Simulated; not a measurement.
`[Cl][InH][SeH]` + `ClC1CO1` → `[Cl][InH][Cl]` + `[SeH]C1CO1`  (formal exchange of groups at the In–Se bond)

Computed with an electronic-structure code on PBE0-D4/def2-TZVP structures; ΔE is electronic, products minus reactants. CCSD(T)/CBS adds triple-zeta CCSD(T) − MP2 to the extrapolated MP2 energy (def2 sets, frozen cores). def2 core potentials past Kr. For In, Se outer-core shells are correlated without core-valence functions, which leaves a few kJ/mol of doubt a bond. Scalar relativity is left out up to krypton. One conformer a species, not always the lowest.

| species | CCSD(T)/CBS(def2) energy (Eh) |
| --- | --- |
| `[Cl][InH][SeH]` | -3051.57859 |
| `ClC1CO1` | -612.80515 |
| `[Cl][InH][Cl]` | -1110.06218 |
| `[SeH]C1CO1` | -2554.32468 |

Q: Work out ΔE.

A: ΔE = (-1110.06218) + (-2554.32468) − (-3051.57859) − (-612.80515) = -0.00312 Eh = -2.0 kcal/mol.

Largest T1 diagnostic among the species: 0.013.

In def2-TZVPP, CCSD(T) changes the Hartree–Fock value by +1.0 kcal/mol (the triples alone add +0.3 kcal/mol) and MP2 changes it by +1.2 kcal/mol. Leaving LDA and LC-ωPBE aside and taking each functional with its dispersion term where it has one, the values, not all of them listed here, spread over 2.7 kcal/mol, from B97M-V to PBE-D4. LDA lies +1.3 kcal/mol from PBE without D4.

Wall-clock times of runs on species here (4 to 8 atoms): LC-wPBE/def2-TZVPP single point (2 runs), 1.2 to 1.4 s each; PBE0-D4/def2-TZVP vibrational analysis (4 runs), 38 to 99 s each. They ran on 2 to 4 threads of AMD EPYC 9R45 (where recorded). Some hosts were shared with other jobs. The program was a development build.
